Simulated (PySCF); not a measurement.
H7N2, charge +1, multiplicity 1. Atoms are numbered in the order given.

```xyz
9

N      0.0000     0.0000    -1.3017
H      0.8489    -0.4192    -1.6748
H     -0.0614     0.9448    -1.6748
H     -0.7875    -0.5256    -1.6748
H      0.0000     0.0000     0.0000
N      0.0000     0.0000     1.3017
H      0.8489     0.4192     1.6748
H     -0.7875     0.5256     1.6748
H     -0.0614    -0.9448     1.6748
```
Charge +1, spin multiplicity 1.

Coordinates come from a PBE0-D3(BJ)/def2-TZVP optimisation. The geometry has at least one imaginary mode, so it is a saddle point at that level.

All values below come from PySCF with ωB97X/def2-TZVPD.

Mulliken values depend strongly on the basis, most of all with diffuse functions as here. ESP charges are fitted to the potential on shells at 1.4 to 2.0 van der Waals radii. Atomic charges (e):

```tsv
atom	ESP fit	IAO	Mulliken	meta-Löwdin
N1	-1.15	-0.59	-0.81	-0.47
H2	0.44	0.32	0.35	0.28
H3	0.44	0.32	0.35	0.28
H4	0.44	0.32	0.35	0.28
H5	0.65	0.28	0.50	0.27
N6	-1.15	-0.59	-0.81	-0.47
H7	0.44	0.32	0.35	0.28
H8	0.44	0.32	0.35	0.28
H9	0.44	0.32	0.35	0.28
```
